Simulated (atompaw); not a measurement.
**Scattering properties, PAW (atompaw) potential for Rb**

| Item | Value |
| --- | --- |
| Element | Rb (Z = 37) |
| Generator | atompaw 4.2.0.5 |
| Type | PAW |
| Functional | PBE |
| Relativity | scalar-relativistic |
| Frozen core | [Kr] |
| Valence charge | 1 |
| Reference configuration | 5s0.75 5p0.25 |
| Partial waves | 5s (bound): rc 3.00 bohr; 5s channel at 2 Ry: rc 3.00 bohr; 5p (bound): rc 3.00 bohr; 5p channel at 3 Ry: rc 3.00 bohr; 4d channel at -0.1 Ry: rc 3.00 bohr; 4d channel at 1.15 Ry: rc 3.00 bohr |
| Local potential | bessel scheme, radius 2.65 bohr |
| Core correction | smooth core density matched at 2.75 bohr |
| Augmentation charge | besselshape compensation charge, radius 2.60 bohr; PAW radius 3.00 bohr; waves and projectors: custom rrkj gramschmidtortho |

The phase is arctan(r·u′/u) with u = r·R(r), unwrapped; energies in Ry, scanned from -2 to 5 Ry. A pole is an energy at which the radial function vanishes at the test radius. The pseudo phase is shifted by a multiple of π to meet the all-electron one at the reference energy, and phase errors are pseudo minus all-electron; the curves can meet again beyond the range given. Levels narrower than the energy grid can be missing from the lists of poles.

| channel | radius (bohr) | reference energy (Ry) | poles, all-electron | poles, pseudo | unbroken range about the reference energy with phases within 0.05 rad | phase error 1 Ry above the reference energy (rad) |
| --- | --- | --- | --- | --- | --- | --- |
| s | 3.02 | -0.18 | 2.75 | 2.74 | -2.0 to 4.5 | -0.005 |
| p | 3.02 | -0.07 | -1.00, 3.77 | -0.96, 3.78 | above -1.0 | +0.012 |
| d | 3.02 | -0.10 | 0.99 | 0.99 | the whole range | +0.000 |

Note: ghost states, extra bound levels that the all-electron valence spectrum of the same l lacks: s at -65.4 eV, p at -15.5 eV. A true bound ghost makes a file unfit for plane-wave use.

Phases in the s channel:

```csv
E (Ry),all-electron,pseudo
-2.00,1.401,1.349
-1.52,1.323,1.308
-1.04,1.250,1.245
-0.56,1.133,1.131
-0.08,0.862,0.862
0.40,-0.009,-0.017
0.88,-1.004,-1.009
1.36,-1.322,-1.323
1.84,-1.451,-1.451
2.32,-1.524,-1.524
2.80,-1.575,-1.577
3.28,-1.618,-1.622
3.76,-1.659,-1.671
4.24,-1.707,-1.736
4.72,-1.774,-1.855
```

Cost: the atompaw run behind this needed 5.8 s of wall time on one thread (processor not recorded).
